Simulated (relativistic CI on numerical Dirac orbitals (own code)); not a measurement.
Forbidden lines of Fm³⁶⁺

These numbers are calculated, not measured: Dirac-Coulomb-Breit CI, KLI orbitals optimised for each configuration, a model potential for QED, unscaled Slater integrals (own radial code, finite nucleus).

Configurations in the expansion (outside the closed core [Kr] 4d10): 4f14.5s2.5p2, 4f14.5s.5p3, 4f14.5s2.5p.5d, 4f14.5p4, 4f14.5s2.5d2, 4f14.5s.5p2.5d, 4f14.5s2.5p.5f, 4f14.5s2.5p.5g, 4f14.5s.5p2.5f, 4f14.5p2.5d2, 4f14.5s2.5f2, 4f12.5s2.5p4, 4f13.5s2.5p3, 4f14.5p3.5d, 4f14.5s.5p.5d2, 4f14.5s.5p2.5g. Levels of other configurations are missing.

| λ vac (Å) | Lower | Upper | Type | A (s⁻¹) | log gf |
| --- | --- | --- | --- | --- | --- |
| 27.504 | 4f14.5s2.5p2 3P_1 [2] | 4f13.5s2.5p3 5F_1 [114] | E2 | 6.20e+07 | -4.68 |
| 28.545 | 4f14.5s2.5p2 1D_2 [3] | 4f13.5s2.5p3 1D_2 [102] | E2 | 9.69e+07 | -4.23 |
| 28.562 | 4f14.5s2.5p2 1D_2 [3] | 4f13.5s2.5p3 1F_3 [101] | E2 | 1.05e+08 | -4.05 |
| 28.620 | 4f14.5s2.5p2 1D_2 [3] | 4f13.5s2.5p3 3F_4 [97] | E2 | 1.01e+08 | -3.95 |
| 28.627 | 4f14.5s2.5p2 3P_1 [2] | 4f13.5s2.5p3 3F_3 [92] | E2 | 1.26e+08 | -3.97 |
| 28.795 | 4f14.5s2.5p2 3P_0 [1] | 4f13.5s2.5p3 3D_2 [33] | E2 | 1.06e+08 | -4.18 |
| 28.903 | 4f14.5s2.5p2 1D_2 [3] | 4f13.5s2.5p3 3F_4 [91] | E2 | 2.18e+07 | -4.61 |
| 93.546 | 4f14.5s2.5p2 3P_1 [2] | 4f14.5s2.5p2 1S_0 [8] | M1 | 1.86e+07 | -4.61 |
| 95.803 | 4f14.5s2.5p2 1D_2 [3] | 4f14.5s2.5p2 1S_0 [8] | E2 | 6.08e+06 | -5.08 |
| 97.959 | 4f13.5s2.5p3 3G_5 [32] | 4f13.5s2.5p3 3H_6 [98] | E2 | 2.28e+06 | -4.37 |
| 97.959 | 4f13.5s2.5p3 3G_5 [32] | 4f13.5s2.5p3 3H_6 [98] | M1 | 2.75e+06 | -4.29 |
| 98.675 | 4f14.5s2.5p2 3P_1 [2] | 4f14.5s2.5p2 3P_2 [6] | E2 | 1.57e+06 | -4.94 |
| 98.675 | 4f14.5s2.5p2 3P_1 [2] | 4f14.5s2.5p2 3P_2 [6] | M1 | 8.22e+06 | -4.22 |
| 100.68 | 4f14.5s2.5p2 3P_0 [1] | 4f14.5s2.5p2 1D_2 [3] | E2 | 1.88e+06 | -4.84 |
| 100.74 | 4f13.5s2.5p3 3F_4 [35] | 4f13.5s2.5p3 3H_6 [98] | E2 | 1.37e+06 | -4.57 |
| 101.19 | 4f14.5s2.5p2 1D_2 [3] | 4f14.5s2.5p2 3P_2 [6] | E2 | 3.41e+06 | -4.58 |
| 101.19 | 4f14.5s2.5p2 1D_2 [3] | 4f14.5s2.5p2 3P_2 [6] | M1 | 8.06e+06 | -4.21 |
| 101.47 | 4f13.5s2.5p3 3G_5 [32] | 4f13.5s2.5p3 3F_4 [91] | M1 | 6.17e+06 | -4.07 |
| 101.75 | 4f13.5s2.5p3 3G_5 [32] | 4f13.5s2.5p3 5F_5 [90] | E2 | 4.50e+05 | -5.11 |
| 101.75 | 4f13.5s2.5p3 3G_5 [32] | 4f13.5s2.5p3 5F_5 [90] | M1 | 1.10e+07 | -3.73 |
| 103.08 | 4f13.5s2.5p3 3F_3 [34] | 4f13.5s2.5p3 3F_4 [91] | M1 | 7.06e+06 | -3.99 |
| 103.30 | 4f14.5s2.5p2 3P_0 [1] | 4f14.5s2.5p2 3P_1 [2] | M1 | 1.02e+07 | -4.31 |
| 104.76 | 4f13.5s2.5p3 3F_4 [35] | 4f13.5s2.5p3 5F_5 [90] | M1 | 4.72e+06 | -4.07 |
| 105.92 | 4f14.5s2.5p.5d 3P°_2 [10] | 4f14.5s2.5p.5d 3F°_4 [26] | E2 | 1.13e+06 | -4.77 |
| 106.31 | 4f14.5s2.5p.5d 3F°_3 [11] | 4f14.5s2.5p.5d 3F°_4 [26] | E2 | 7.13e+05 | -4.96 |
| 106.31 | 4f14.5s2.5p.5d 3F°_3 [11] | 4f14.5s2.5p.5d 3F°_4 [26] | M1 | 7.84e+06 | -3.92 |

Terms are leading LS components. Brackets give the number of a level in order of energy, since labels repeat. The list gives strong lines, with weight on those to low levels, among the lowest 200 of 704 levels, so that lines to higher ones, which can be the strongest, are missing. Levels whose partners in the same complex of configurations lie outside the list can be far off, and so can their lines. Rates are taken at the computed energies, electric ones in the length gauge.

At this charge energies of transitions that change n are usually good to better than 1 %, and those within a shell (Δn = 0) to a few per cent.

LS names give the leading component of a level, which can be under half, so a name can repeat, a term be missing and a line seem to break the LS rules.

Run time: the run behind this took 1.7 s of wall time on one thread (processor not recorded).
